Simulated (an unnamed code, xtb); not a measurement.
# Relative energy of two isomers of C5H9FO2

Structure X is `CC[C@H](F)CC(=O)O`, a singlet and structure Y is `CC[C@H](CF)C(=O)O`, a singlet. Both are isolated molecules in the gas phase, relaxed with r2SCAN-D4/def2-SVP; each stands in its lowest conformer found.

X (Å):

```yaml
atoms:
  - { symbol: C, position_ang: [0.9211, 0.2747, 1.8669] }
  - { symbol: C, position_ang: [0.0334, 0.8047, 0.7463] }
  - { symbol: C, position_ang: [-0.7245, -0.2742, -0.0107] }
  - { symbol: C, position_ang: [0.1338, -1.3305, -0.6894] }
  - { symbol: C, position_ang: [0.9243, -0.7989, -1.8534] }
  - { symbol: F, position_ang: [-1.5522, -0.9511, 0.8892] }
  - { symbol: O, position_ang: [0.8318, 0.3114, -2.3233] }
  - { symbol: O, position_ang: [1.7653, -1.7291, -2.3468] }
  - { symbol: H, position_ang: [1.7698, -0.3156, 1.4852] }
  - { symbol: H, position_ang: [1.3431, 1.1029, 2.4556] }
  - { symbol: H, position_ang: [0.3419, -0.3655, 2.5502] }
  - { symbol: H, position_ang: [-0.7224, 1.4918, 1.1638] }
  - { symbol: H, position_ang: [0.6140, 1.3873, 0.0121] }
  - { symbol: H, position_ang: [-1.3756, 0.1988, -0.7671] }
  - { symbol: H, position_ang: [-0.5202, -2.1363, -1.0659] }
  - { symbol: H, position_ang: [0.8179, -1.8192, 0.0234] }
  - { symbol: H, position_ang: [2.2174, -1.3119, -3.1014] }
```

Y (Å):

```xyz
17

C    -0.0749    2.2357    0.6896
C    -0.5870    0.8658    1.1143
C    -0.9702   -0.0593   -0.0576
C    -1.6092   -1.3460    0.4495
C     0.2557   -0.4134   -0.8652
F    -2.7403   -1.0399    1.1825
O     1.0309   -1.2995   -0.5873
O     0.4223    0.3909   -1.9341
H    -0.8160    2.7634    0.0674
H     0.8546    2.1657    0.1030
H     0.1326    2.8638    1.5694
H    -1.4871    0.9712    1.7415
H     0.1683    0.3442    1.7298
H    -1.6845    0.4695   -0.7122
H    -0.9000   -1.8940    1.0925
H    -1.9033   -2.0010   -0.3893
H     1.2525    0.1085   -2.3592
```

Quicker runs give these differences E(Y) − E(X): GFN2-xTB +1.4 kcal/mol; HF/STO-3G +2.4 kcal/mol (at GFN2-xTB geometries); r2SCAN-D4/def2-SVP//GFN2-xTB +4.2 kcal/mol.

Problem. Estimate E(Y) − E(X) at the level CCSD(T)/def2-SVP + ΔMP2/def2-TZVPP.

Solution. Calculated at CCSD(T)/def2-SVP + ΔMP2/def2-TZVPP: E(Y) − E(X) = +3.0 kcal/mol, so structure X lies lower.

The same difference at several levels:

| level | geometry | E(Y) − E(X) (kcal/mol) | departure from the last row (kcal/mol) | job, with rough time for the two |
| --- | --- | --- | --- | --- |
| GFN2-xTB | GFN2-xTB | +1.4 | −1.7 | optimisation |
| HF/STO-3G | GFN2-xTB | +2.4 | −0.6 | single point, 0.32 s |
| r2SCAN-D4/def2-SVP//GFN2-xTB | GFN2-xTB | +4.2 | +1.2 | single point, 2.2 s |
| r2SCAN-D4/def2-SVP | r2SCAN-D4/def2-SVP | +4.0 | +0.9 | optimisation, 34 s |
| HF/def2-SVP | r2SCAN-D4/def2-SVP | +3.8 | +0.8 | part of the CCSD(T) run |
| MP2/def2-SVP | r2SCAN-D4/def2-SVP | +2.5 | −0.6 | part of the CCSD(T) run |
| CCSD(T)/def2-SVP | r2SCAN-D4/def2-SVP | +2.7 | −0.4 | single point |
| CCSD(T)/def2-SVP + ΔMP2/def2-TZVPP | r2SCAN-D4/def2-SVP | +3.0 |  | single point, 44 s |

As drawn, both hold the same kinds of bond in the same numbers.

None of the levels shown reverses the order. The largest departure from CCSD(T)/def2-SVP + ΔMP2/def2-TZVPP is that of GFN2-xTB, 1.7 kcal/mol. The last row adds to CCSD(T) the change of the MP2 difference between the two basis sets, here +0.4 kcal/mol.

With thermal terms from frequencies at re-optimised GFN2-xTB minima (ideal gas, soft modes damped towards free rotors, one conformer each, 298.15 K, 1 atm): on the last row, ΔE + ΔZPE = +3.2, ΔH = +3.3, ΔG = +2.9 kcal/mol.

The correlated steps freeze 8 core orbitals. Programs: unnamed code, xtb 6.7.1; the last row on 4 threads of Intel(R) Xeon(R) 6975P-C (Granite Rapids) on a shared host.

Wall time of the runs with 17 atoms in the input: unnamed code (10 runs), 0.16 to 17 s each. They ran on 4 threads of Intel Xeon 6975P-C (Granite Rapids). The machines were shared, and the unnamed code was a development build.
